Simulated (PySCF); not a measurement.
## Electric field gradients of `C[P](C)(C)->[Au][I]`, C3H9AuIP

Atom-mapped SMILES (the numbers label the heavy atoms): `[CH3:1][P:2]([CH3:3])([CH3:4])->[Au:5][I:6]`. Each H is labelled by its parent atom.

Level of theory for the field gradients with picture change: B3LYP/pcSseg-1 (x2c-TZVPall-2c with s functions decontracted on Au, x2c-TZVPall-2c with s functions decontracted on I), two-component X2C with spin–orbit coupling (screened-nuclear two-electron part), no solvent, Gaussian nuclear model, PBE0-D3(BJ)/def2-SVP geometry (PySCF integrals, density fitting).

Quadrupole moments (barn): 197Au 0.547, 127I -0.696. Density functionals give field gradients at transition metals only roughly, most of all for d10 centres.

Task: Give Vzz, the asymmetry η and eQq/h.

Result: 
```csv
nucleus,atoms,Vzz (au),η,eQq/h (MHz)
197Au,Au5,-5.859,0.00,-753.1
127I,I6,6.132,0.00,-1002.8
```

Task: Where would the pure NQR of 197Au at Au5 lie?

Result: I = 3/2: ν = ½|eQq/h|(1 + η²/3)^½ = 377 MHz, an estimate for the free molecule; solids mostly lie some per cent lower.

Task: What do the heavy atoms' gradients become without picture change?

Result: 
| atoms | with picture change | without |
| --- | --- | --- |
| Au5 | -5.859 | -8.371 |
| I6 | 6.132 | 6.659 |

Vzz in au. Without picture change the untransformed operator acts on decoupled orbitals, whose amplitude near the nucleus is too large.

Cost: the PySCF run behind this (15 atoms in its input) took 18 min of wall time on one thread of Arm Neoverse V1, with a peak memory of 2.7 GiB. The host was shared with other jobs.
